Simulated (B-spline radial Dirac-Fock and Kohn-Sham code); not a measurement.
# X-ray form factors of plutonium in several charge states

These are calculated numbers from a radial finite-basis atomic code; the model is Dirac-Fock densities.

Configurations: Pu⁴⁸⁺ [Kr] 4d10; Pu⁵²⁺ [Kr] 4d6; Pu⁵⁴⁺ [Kr] 4d4. The first column is f₀ of Pu⁴⁸⁺, the others are differences from it.

```
s (Å⁻¹)   Pu⁴⁸⁺  Δ Pu⁵²⁺  Δ Pu⁵⁴⁺
      0  46.000   -4.000   -6.000
    0.1  45.827   -3.964   -5.947
    0.2  45.316   -3.856   -5.789
    0.3  44.483   -3.683   -5.534
    0.4  43.357   -3.452   -5.194
    0.5  41.975   -3.173   -4.782
    0.7  38.625   -2.519   -3.816
    0.9  34.824   -1.823   -2.782
    1.1  30.953   -1.176   -1.815
    1.4  25.661   -0.432   -0.691
```
